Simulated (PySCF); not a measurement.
BeGeH4O. Atoms are numbered in the order given.

```xyz
7

Be     1.0851    -0.0664    -0.8169
O      2.1949    -0.2057    -1.6629
H      2.8643     0.3454    -2.0562
Ge    -0.6665     0.0421     0.5012
H     -1.0304    -1.3205     1.1307
H     -0.4649     1.0131     1.6858
H     -1.9403     0.5259    -0.2262
```

Coordinates come from a B3LYP-D3(BJ)/def2-TZVP optimisation. One conformer was computed; it need not be the lowest.

Method: PySCF with ωB97X/def2-TZVPD.

ESP charges are fitted to the potential on shells at 1.4 to 2.0 van der Waals radii. Atomic charges (e):

```tsv
atom	IAO	ESP fit	meta-Löwdin
Be1	1.38	0.55	?
O2	-1.24	-0.74	-1.13
H3	0.39	0.40	?
Ge4	-0.27	-0.14	-0.28
H5	-0.08	-0.01	?
H6	-0.09	-0.04	?
H7	-0.09	-0.03	?
```

### Question
What belongs in the gaps? (An estimate is asked for; the answer gives what the named calculation found.)

### Answer

- Be1, meta-Löwdin: 1.23
- H3, meta-Löwdin: 0.36
- H5, meta-Löwdin: -0.06
- H6, meta-Löwdin: -0.06
- H7, meta-Löwdin: -0.06
